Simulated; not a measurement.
trans-Fe(CN)2(en)2 (C₆H₁₆FeN₆), relaxed as a singlet with RKS r2SCAN-D4/def2-SVP, starting from the GFN2-xTB geometry. Force threshold 0.03 eV/Å.

The restricted singlet is unstable towards broken spin symmetry in Hartree–Fock (as tested in another run); at r2SCAN-D4/def2-SVP this wasn't settled.

Start:

```
atom   x (Å)   y (Å)   z (Å)
 Fe1   0.000  -0.002   0.003
  C2  -0.780   1.545  -0.739
  N3  -1.258   2.494  -1.201
  C4   0.783  -1.549   0.744
  N5   1.267  -2.494   1.206
  N6   1.612   0.104  -1.598
  C7   1.325  -0.981  -2.537
  C8  -0.173  -1.007  -2.847
  N9  -0.922  -1.297  -1.623
 H10   1.487   1.003  -2.060
 H11   2.573   0.039  -1.272
 H12   1.891  -0.880  -3.475
 H13   1.605  -1.921  -2.053
 H14  -0.481  -0.019  -3.198
 H15  -0.369  -1.745  -3.639
 H16  -0.760  -2.262  -1.339
 H17  -1.917  -1.171  -1.786
 N18  -1.650  -0.032   1.564
 C19  -1.028   0.393   2.819
 C20  -0.128   1.603   2.559
 N21   0.960   1.218   1.659
 H22  -2.333   0.662   1.265
 H23  -2.129  -0.919   1.695
 H24  -1.773   0.650   3.587
 H25  -0.415  -0.435   3.183
 H26  -0.712   2.381   2.060
 H27   0.244   1.996   3.517
 H28   1.599   0.587   2.140
 H29   1.480   2.041   1.366
```

```tsv
step	energy (eV)	largest force component (eV/Å)	SCF passes
1	-49786.7355	2.455	23
2	-49787.4452	0.681	22
3	-49787.6417	0.213	27
4	-49787.6512	0.351	23
5	-49787.6699	0.066	24
6	-49787.6707	0.037	23
7	-49787.6709	0.007	24
```

Force components are those of the run's own axes.

End:

```xyz
29

Fe    0.000    0.000    0.000
C    -0.796    1.578   -0.756
N    -1.284    2.545   -1.220
C     0.797   -1.578    0.756
N     1.288   -2.544    1.221
N     1.515    0.126   -1.339
C     1.280   -0.919   -2.352
C    -0.205   -0.940   -2.663
N    -0.929   -1.139   -1.394
H     1.507    1.050   -1.779
H     2.435   -0.013   -0.915
H     1.870   -0.764   -3.275
H     1.583   -1.880   -1.905
H    -0.517    0.038   -3.066
H    -0.435   -1.716   -3.416
H    -0.886   -2.124   -1.117
H    -1.912   -0.891   -1.522
N    -1.517   -0.123    1.337
C    -0.982    0.328    2.635
C    -0.094    1.531    2.380
N     0.930    1.135    1.396
H    -2.284    0.488    1.042
H    -1.889   -1.070    1.433
H    -1.775    0.576    3.364
H    -0.381   -0.501    3.045
H    -0.686    2.343    1.925
H     0.339    1.904    3.326
H     1.662    0.585    1.854
H     1.366    1.973    1.004
```

By distances, no bond broke or formed. The bond that changes most is Fe1–N9, from 2.27 to 2.03 Å (atoms count from 1).

No frequencies were taken in this run, so the end may be a saddle point.

Run time 21 s (2 threads of AMD EPYC 7R13 on a shared host and a share (18 GiB) of an NVIDIA H100 80GB HBM3), peak host memory 0.99 GiB.
